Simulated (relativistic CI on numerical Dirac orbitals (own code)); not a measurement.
**One change at a time: Mt5+**

Base calculation: Dirac-Coulomb-Breit CI, KLI orbitals optimised for each configuration, model QED, valence Slater integrals scaled by 0.85, P86 correlation energy added to each configuration.

Configuration list (outside the closed core [Xe] 4f14 5d10 5f14 6s2): 6p6.6d4, 6p6.6d3.7s, 6p6.6d3.7p, 6p6.6d3.6f, 6p6.6d2.7s.7p, 6p6.6d3.6g, 6p6.6d3.8s, 6p6.6d3.7d, 6p5.6d5, 6p6.6d3.8p, 6p6.6d2.6f.7s, 6p6.6d3.7f, 6p6.6d3.8d, 6p6.6d2.7s2, 6p6.6d.7s2.7p, 6p6.6d.6f.7s2, 6p6.6d.6g.7s2, 6p6.6d.7s2.8s, 6p6.6d.7s2.7d, 6p6.6d2.7p2, 6p6.6d.7s.7p2, 6p6.6d.7p3, 6p6.6d.6f.7p2, 6p6.6d.6g.7p2, 6p6.6d.7p2.8s, 6p6.6d.7p2.7d. Double excitations out of closed p, d and f shells are left out; levels of such configurations are missing from the list, as are those of other unlisted configurations, and high levels can miss mixing partners.

The lowest level and the first level of each name with at least 55 % of one term (blank where a level has no safe partner in the second run):

```csv
Level,Base (cm⁻¹),Shift (cm⁻¹)
6p6.6d4 3P_0,0.0,0.0
6p6.6d4 5D_1,14404.4,+399.3
6p6.6d4 5D_2,22436.8,+523.8
6p6.6d4 5D_0,35971.0,+808.3
6p6.6d4 3H_5,44745.7,+859.2
6p6.6d4 3H_6,47699.3,+887.4
6p6.6d4 3G_4,50010.1,+881.0
6p6.6d3.7s 5F_1,50836.2,+130.1
6p6.6d4 3G_5,65519.2,+1166.6
6p6.6d4 3D_1,65547.2,+1138.4
6p6.6d3.7s 5F_3,66326.9,+415.0
6p6.6d4 1I_6,68750.4,+1302.0
6p6.6d3.7s 5F_4,73928.7,+548.5
6p6.6d3.7s 5P_3,88371.3,
6p6.6d3.7s 3H_6,103540.0,+833.0
6p6.6d3.7s 3D_3,109724.1,+873.1
```

At this charge configurations can still be misplaced by up to about 7 % of their energy. Levels and lines within the n = 5 or 6 shells can be off by up to 10 % or somewhat more, and those that change n by about 2 %, since core polarisation is missing.

(1) One thing was changed in a second run, which moved the levels as shown. Which?
A. one mean potential for all configurations
B. QED terms removed
C. valence Slater integrals scaled by 0.75
D. Breit term removed
E. configuration mixing switched off
F. Slater integrals left unscaled

Answers

(1) D. Breit term removed. The Breit term mainly narrows fine-structure intervals, so removing it widens them.

LS names give the leading component of a level, which can be under half, so a name can repeat, a term be missing and a line seem to break the LS rules.

Time and hardware: of two timed runs behind this, the shorter took 7 s of wall time and the longer 8.1 s, on one thread of Arm Neoverse N1. The hosts were shared with other jobs.
